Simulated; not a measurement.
Results at the PBE0-D4/def2-TZVP geometry: HOMO–LUMO gap (B3LYP/def2-TZVPP) 6.66 eV; ideal-gas entropy at 298 K and 1 bar (rigid rotor, harmonic PBE0-D4/def2-TZVP) 338 J/(mol·K); HOMO energy (ωB97M-V/def2-TZVPP) -9.70 eV.

Each molecule was computed in one conformer, which needn't be the lowest.

Question: Which molecule gave them?
A. `[SiH3][SiH2]S`
B. `[SiH3][As]1C[SiH2]1`
C. `C=C/C=C/C`
D. `SC1COC1`

Answer: A. The others give `C=C/C=C/C`: 5.46, 316, -8.55; `[SiH3][As]1C[SiH2]1`: 6.14, 353, -8.95; `SC1COC1`: 6.79, 317, -9.30.

B3LYP here is the variant with VWN-RPA as its local correlation; programs differ in this.

Wall times of runs on species here: PBE0-D4/def2-TZVP vibrational analysis (4 runs), 1.8 to 2.7 min each. They ran on 2 to 4 threads of Arm Neoverse V1 or Arm Neoverse V2 (where recorded). Some shared hosts; development build.
